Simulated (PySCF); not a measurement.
PySCF input file for CH5FO2Si2, SMILES O=C(O)[Si@@H](F)[SiH3], B3LYP/def2-TZVP. Coordinates come from a PBE0-D3(BJ)/def2-SVP optimisation. The structure was generated by enumeration; whether it is a known compound was not checked. Other conformers were not sampled.

```python
import numpy as np
from pyscf import gto, scf, dft, lo
from pyscf.data import radii
from pyscf.prop.polarizability import rks as pol

mol = gto.M(
    atom='''
    O     1.42179768    1.61792665    0.18626848
    C     1.31150932    0.49334368   -0.23758420
    O     2.34636838   -0.31757989   -0.45099261
    Si   -0.44328749   -0.17428555   -0.62321547
    F    -0.41466608   -1.76563068   -0.97126799
    Si   -1.73594870    0.23362794    1.28458745
    H     3.15073322    0.17342468   -0.20332957
    H    -0.90971139    0.55859909   -1.83384792
    H    -3.09023547   -0.37537982    1.12186946
    H    -1.86509938    1.70886290    1.46914589
    H    -1.05876991   -0.36846028    2.47166461
    ''',
    basis='def2-TZVP',
    charge=0,
    spin=0,
    max_memory=1600,
    verbose=4,
)
mf = dft.RKS(mol, xc='b3lyp').density_fit(auxbasis='def2-universal-jkfit')
mf.grids.level = 3
mf.conv_tol = 1e-10
mf.max_cycle = 100
mf.kernel()
mf.analyze()

# [left out here: the lines that compute and print the populations, bond orders, multipoles and polarizability]
```

It prints:

```
PySCF version 2.14.0

[INPUT] verbose = 4
[INPUT] num. atoms = 11
[INPUT] num. electrons = 64
[INPUT] charge = 0
[INPUT] spin (= nelec alpha-beta = 2S) = 0
[INPUT] symmetry False subgroup None
[INPUT] Mole.unit = angstrom
[INPUT] Symbol           X                Y                Z      unit          X                Y                Z       unit  Magmom
[INPUT]  1 O      1.421797680000   1.617926650000   0.186268480000 AA    2.686808219742   3.057438258135   0.351996412839 Bohr   0.0
[INPUT]  2 C      1.311509320000   0.493343680000  -0.237584200000 AA    2.478393424615   0.932284440485  -0.448969069524 Bohr   0.0
[INPUT]  3 O      2.346368380000  -0.317579890000  -0.450992610000 AA    4.433993625539  -0.600139014769  -0.852252517103 Bohr   0.0
[INPUT]  4 Si    -0.443287490000  -0.174285550000  -0.623215470000 AA   -0.837691950546  -0.329351956969  -1.177706554892 Bohr   0.0
[INPUT]  5 F     -0.414666080000  -1.765630680000  -0.971267990000 AA   -0.783605324347  -3.336558422330  -1.835430494657 Bohr   0.0
[INPUT]  6 Si    -1.735948700000   0.233627940000   1.284587450000 AA   -3.280467609295   0.441492821646   2.427518463553 Bohr   0.0
[INPUT]  7 H      3.150733220000   0.173424680000  -0.203329570000 AA    5.954022877369   0.327725148440  -0.384237200326 Bohr   0.0
[INPUT]  8 H     -0.909711390000   0.558599090000  -1.833847920000 AA   -1.719105379497   1.055599293531  -3.465470322903 Bohr   0.0
[INPUT]  9 H     -3.090235470000  -0.375379820000   1.121869460000 AA   -5.839698698717  -0.709365052489   2.120026026914 Bohr   0.0
[INPUT] 10 H     -1.865099380000   1.708862900000   1.469145890000 AA   -3.524527023296   3.229282865430   2.776283369130 Bohr   0.0
[INPUT] 11 H     -1.058769910000  -0.368460280000   2.471664610000 AA   -2.000785158830  -0.696289016981   4.670769184680 Bohr   0.0

nuclear repulsion = 361.217433529187
number of shells = 90
number of NR pGTOs = 350
number of NR cGTOs = 228
basis = def2-TZVP
ecp = {}


[settings echo left out]
[...]
MO #206 energy= 6.78963828562111   occ= 0
MO #207 energy= 6.83371585755492   occ= 0
MO #208 energy= 6.85822393530817   occ= 0
MO #209 energy= 6.85866347156734   occ= 0
MO #210 energy= 6.87522317989685   occ= 0
MO #211 energy= 6.8824355124244    occ= 0
MO #212 energy= 6.91302759114186   occ= 0
MO #213 energy= 6.92896034972372   occ= 0
MO #214 energy= 7.04138044332861   occ= 0
MO #215 energy= 7.04559395306616   occ= 0
MO #216 energy= 7.17751370754986   occ= 0
MO #217 energy= 7.24853267837779   occ= 0
MO #218 energy= 8.29955600193966   occ= 0
MO #219 energy= 8.31739911096561   occ= 0
MO #220 energy= 8.54665864369121   occ= 0
MO #221 energy= 8.57347612514095   occ= 0
MO #222 energy= 8.71532316769075   occ= 0
MO #223 energy= 10.5646338670496   occ= 0
MO #224 energy= 11.2255428409449   occ= 0
MO #225 energy= 23.0176112271368   occ= 0
MO #226 energy= 43.6692123386128   occ= 0
MO #227 energy= 43.780153160971    occ= 0
MO #228 energy= 56.8817421397643   occ= 0
 ** Mulliken pop on meta-lowdin orthogonal AOs  **
 ** Mulliken pop  **
pop of  0 O 1s            1.99994
pop of  0 O 2s            1.68312
pop of  0 O 3s            0.00945
pop of  0 O 4s            0.00060
pop of  0 O 5s            0.00007
pop of  0 O 2px           1.80267
pop of  0 O 2py           1.48817
pop of  0 O 2pz           1.43660
pop of  0 O 3px           0.00670
pop of  0 O 3py           0.00184
pop of  0 O 3pz           0.00159
pop of  0 O 4px           0.00041
pop of  0 O 4py           0.00014
pop of  0 O 4pz           0.00012
pop of  0 O 3dxy          0.00249
pop of  0 O 3dyz          0.00490
pop of  0 O 3dz^2         0.00203
pop of  0 O 3dxz          0.00042
pop of  0 O 3dx2-y2       0.00564
pop of  0 O 4dxy          0.00016
pop of  0 O 4dyz          0.00025
pop of  0 O 4dz^2         0.00011
pop of  0 O 4dxz          0.00004
pop of  0 O 4dx2-y2       0.00033
pop of  0 O 4f-3          0.00037
pop of  0 O 4f-2          0.00006
pop of  0 O 4f-1          0.00014
pop of  0 O 4f+0          0.00013
pop of  0 O 4f+1          0.00000
pop of  0 O 4f+2          0.00032
pop of  0 O 4f+3          0.00015
pop of  1 C 1s            1.99990
pop of  1 C 2s            0.97825
pop of  1 C 3s            0.00908
pop of  1 C 4s            0.00201
pop of  1 C 5s            0.00038
pop of  1 C 2px           1.00612
pop of  1 C 2py           0.84609
pop of  1 C 2pz           0.79291
pop of  1 C 3px           0.00551
pop of  1 C 3py           0.01667
pop of  1 C 3pz           0.00425
pop of  1 C 4px           0.00172
pop of  1 C 4py           0.00198
pop of  1 C 4pz           0.00089
pop of  1 C 3dxy          0.00708
pop of  1 C 3dyz          0.00390
pop of  1 C 3dz^2         0.00273
pop of  1 C 3dxz          0.00281
pop of  1 C 3dx2-y2       0.00386
pop of  1 C 4dxy          0.00070
pop of  1 C 4dyz          0.00029
pop of  1 C 4dz^2         0.00015
pop of  1 C 4dxz          0.00027
pop of  1 C 4dx2-y2       0.00071
pop of  1 C 4f-3          0.00104
pop of  1 C 4f-2          0.00035
pop of  1 C 4f-1          0.00063
pop of  1 C 4f+0          0.00072
pop of  1 C 4f+1          0.00050
pop of  1 C 4f+2          0.00055
pop of  1 C 4f+3          0.00031
pop of  2 O 1s            1.99994
pop of  2 O 2s            1.62452
pop of  2 O 3s            0.00513
pop of  2 O 4s            0.00137
pop of  2 O 5s            0.00011
pop of  2 O 2px           1.31236
pop of  2 O 2py           1.69993
pop of  2 O 2pz           1.76902
pop of  2 O 3px           0.00681
pop of  2 O 3py           0.00379
pop of  2 O 3pz           0.00295
pop of  2 O 4px           0.00025
pop of  2 O 4py           0.00069
pop of  2 O 4pz           0.00028
pop of  2 O 3dxy          0.00470
pop of  2 O 3dyz          0.00297
pop of  2 O 3dz^2         0.00280
pop of  2 O 3dxz          0.00078
pop of  2 O 3dx2-y2       0.00127
pop of  2 O 4dxy          0.00016
pop of  2 O 4dyz          0.00020
pop of  2 O 4dz^2         0.00024
pop of  2 O 4dxz          0.00006
pop of  2 O 4dx2-y2       0.00017
pop of  2 O 4f-3          0.00056
pop of  2 O 4f-2          0.00006
pop of  2 O 4f-1          0.00015
pop of  2 O 4f+0          0.00024
pop of  2 O 4f+1          0.00016
pop of  2 O 4f+2          0.00007
pop of  2 O 4f+3          0.00005
pop of  3 Si 1s           1.99999
pop of  3 Si 2s           1.99965
pop of  3 Si 3s           1.04507
pop of  3 Si 4s           0.00592
pop of  3 Si 5s           0.00039
pop of  3 Si 2px          1.99985
pop of  3 Si 2py          1.99984
pop of  3 Si 2pz          1.99986
pop of  3 Si 3px          0.75559
pop of  3 Si 3py          0.41135
pop of  3 Si 3pz          0.86241
pop of  3 Si 4px          0.01043
pop of  3 Si 4py          0.01310
pop of  3 Si 4pz          0.01184
pop of  3 Si 5px          0.00098
pop of  3 Si 5py          0.00209
pop of  3 Si 5pz          0.00036
pop of  3 Si 6px          0.00008
pop of  3 Si 6py          0.00016
pop of  3 Si 6pz          0.00005
pop of  3 Si 3dxy         0.01124
pop of  3 Si 3dyz         0.01278
pop of  3 Si 3dz^2        0.00681
pop of  3 Si 3dxz         0.00731
pop of  3 Si 3dx2-y2      0.00924
pop of  3 Si 4dxy         0.00245
pop of  3 Si 4dyz         0.00315
pop of  3 Si 4dz^2        0.00238
pop of  3 Si 4dxz         0.00135
pop of  3 Si 4dx2-y2      0.00372
pop of  3 Si 4f-3         0.00094
pop of  3 Si 4f-2         0.00046
pop of  3 Si 4f-1         0.00068
pop of  3 Si 4f+0         0.00034
pop of  3 Si 4f+1         0.00097
pop of  3 Si 4f+2         0.00106
pop of  3 Si 4f+3         0.00114
pop of  4 F 1s            1.99996
pop of  4 F 2s            1.84658
pop of  4 F 3s            0.00171
pop of  4 F 4s            0.00051
pop of  4 F 5s            0.00005
pop of  4 F 2px           1.92712
pop of  4 F 2py           1.78314
pop of  4 F 2pz           1.92647
pop of  4 F 3px           0.00291
pop of  4 F 3py           0.00063
pop of  4 F 3pz           0.00348
pop of  4 F 4px           0.00016
pop of  4 F 4py           0.00105
pop of  4 F 4pz           0.00017
pop of  4 F 3dxy          0.00170
pop of  4 F 3dyz          0.00204
pop of  4 F 3dz^2         0.00110
pop of  4 F 3dxz          0.00010
pop of  4 F 3dx2-y2       0.00313
pop of  4 F 4dxy          0.00026
pop of  4 F 4dyz          0.00033
pop of  4 F 4dz^2         0.00020
pop of  4 F 4dxz          0.00002
pop of  4 F 4dx2-y2       0.00057
pop of  4 F 4f-3          0.00009
pop of  4 F 4f-2          0.00001
pop of  4 F 4f-1          0.00005
pop of  4 F 4f+0          0.00003
pop of  4 F 4f+1          0.00000
pop of  4 F 4f+2          0.00005
pop of  4 F 4f+3          0.00005
pop of  5 Si 1s           1.99999
pop of  5 Si 2s           1.99963
pop of  5 Si 3s           1.12093
pop of  5 Si 4s           0.00354
pop of  5 Si 5s           0.00023
pop of  5 Si 2px          1.99984
pop of  5 Si 2py          1.99984
pop of  5 Si 2pz          1.99984
pop of  5 Si 3px          0.85529
pop of  5 Si 3py          0.85095
pop of  5 Si 3pz          0.87091
pop of  5 Si 4px          0.00869
pop of  5 Si 4py          0.00953
pop of  5 Si 4pz          0.00891
pop of  5 Si 5px          0.00047
pop of  5 Si 5py          0.00038
pop of  5 Si 5pz          0.00029
pop of  5 Si 6px          0.00006
pop of  5 Si 6py          0.00006
pop of  5 Si 6pz          0.00004
pop of  5 Si 3dxy         0.00462
pop of  5 Si 3dyz         0.00292
pop of  5 Si 3dz^2        0.00544
pop of  5 Si 3dxz         0.00898
pop of  5 Si 3dx2-y2      0.00692
pop of  5 Si 4dxy         0.00097
pop of  5 Si 4dyz         0.00099
pop of  5 Si 4dz^2        0.00189
pop of  5 Si 4dxz         0.00099
pop of  5 Si 4dx2-y2      0.00180
pop of  5 Si 4f-3         0.00097
pop of  5 Si 4f-2         0.00016
pop of  5 Si 4f-1         0.00050
pop of  5 Si 4f+0         0.00014
pop of  5 Si 4f+1         0.00153
pop of  5 Si 4f+2         0.00041
pop of  5 Si 4f+3         0.00009
pop of  6 H 1s            0.63180
pop of  6 H 2s            0.01035
pop of  6 H 3s            0.00675
pop of  6 H 2px           0.00076
pop of  6 H 2py           0.00083
pop of  6 H 2pz           0.00118
pop of  7 H 1s            1.08432
pop of  7 H 2s            0.00402
pop of  7 H 3s            0.00077
pop of  7 H 2px           0.00046
pop of  7 H 2py           0.00100
pop of  7 H 2pz           0.00307
pop of  8 H 1s            1.06752
pop of  8 H 2s            0.00321
pop of  8 H 3s            0.00047
pop of  8 H 2px           0.00305
pop of  8 H 2py           0.00061
pop of  8 H 2pz           0.00004
pop of  9 H 1s            1.05861
pop of  9 H 2s            0.00348
pop of  9 H 3s            0.00052
pop of  9 H 2px           0.00005
pop of  9 H 2py           0.00367
pop of  9 H 2pz           0.00008
pop of  10 H 1s           1.06542
pop of  10 H 2s           0.00327
pop of  10 H 3s           0.00045
pop of  10 H 2px          0.00073
pop of  10 H 2py          0.00058
pop of  10 H 2pz          0.00235
 [note: PySCF takes these on meta-Lowdin orbitals]
 ** Mulliken atomic charges  **
charge of    0O =     -0.44895
charge of    1C =      0.30766
charge of    2O =     -0.44179
charge of    3Si =      0.81494
charge of    4F =     -0.50367
charge of    5Si =      0.23125
charge of    6H =      0.34832
charge of    7H =     -0.09363
charge of    8H =     -0.07491
charge of    9H =     -0.06641
charge of   10H =     -0.07281
Dipole moment(X, Y, Z, Debye):  0.20571,  0.07673,  0.16818
Mulliken charges [-0.3024  0.1698 -0.3445  0.5413 -0.3274  0.0943  0.3058 -0.047  -0.0349
 -0.0235 -0.0316] spin [0. 0. 0. 0. 0. 0. 0. 0. 0. 0. 0.]
lowdin charges [ 0.1034 -0.6158  0.112   0.1752 -0.016   0.1673  0.1911 -0.0261 -0.0334
 -0.0264 -0.0312] spin [0. 0. 0. 0. 0. 0. 0. 0. 0. 0. 0.]
meta_lowdin charges [-0.449   0.3077 -0.4418  0.8149 -0.5037  0.2312  0.3483 -0.0936 -0.0749
 -0.0664 -0.0728] spin [0. 0. 0. 0. 0. 0. 0. 0. 0. 0. 0.]
IAO charges [-0.4597  0.2793 -0.4664  0.9326 -0.5381  0.3163  0.3662 -0.1276 -0.1045
 -0.0963 -0.1019] spin [0. 0. 0. 0. 0. 0. 0. 0. 0. 0. 0.]
bond order O1-C2: Mayer 1.938, Wiberg (Lowdin) 2.689
bond order O1-O3: Mayer 0.051, Wiberg (Lowdin) 0.203
bond order C2-O3: Mayer 1.200, Wiberg (Lowdin) 1.867
bond order O1-Si4: Mayer 0.072, Wiberg (Lowdin) 0.204
bond order C2-Si4: Mayer 0.862, Wiberg (Lowdin) 1.001
bond order O3-Si4: Mayer 0.005, Wiberg (Lowdin) 0.116
bond order Si4-F5: Mayer 1.062, Wiberg (Lowdin) 1.682
bond order Si4-Si6: Mayer 0.933, Wiberg (Lowdin) 1.095
bond order C2-H7: Mayer 0.030, Wiberg (Lowdin) 0.130
bond order O3-H7: Mayer 0.850, Wiberg (Lowdin) 0.953
bond order Si4-H8: Mayer 0.916, Wiberg (Lowdin) 0.900
bond order Si6-H9: Mayer 0.942, Wiberg (Lowdin) 0.958
bond order Si6-H10: Mayer 0.939, Wiberg (Lowdin) 0.956
bond order Si6-H11: Mayer 0.941, Wiberg (Lowdin) 0.957
dipole / D [0.2057 0.0767 0.1682] traceless quadrupole (Buckingham) / D A [[ 11.1226  -1.9886  -0.525 ]
 [ -1.9886 -11.6783  -4.2867]
 [ -0.525   -4.2867   0.5556]]
ESP charges [-0.5086  0.5275 -0.5462  0.4246 -0.2606  0.0938  0.4297 -0.0726 -0.0291
 -0.0318 -0.0266]
Isotropic polarizability 73.009834678
Polarizability anisotropy 16.6846857319
```

Self-consistency was reached. Polarizabilities are in bohr³. The printed anisotropy uses only the diagonal elements of the tensor in this frame (83.95, 65.80, 69.28); it omits the off-diagonal ones (xy 0.67, xz −6.87, yz 3.63), so the rotationally invariant anisotropy is larger.

Cost: around 80 core-seconds (rough).
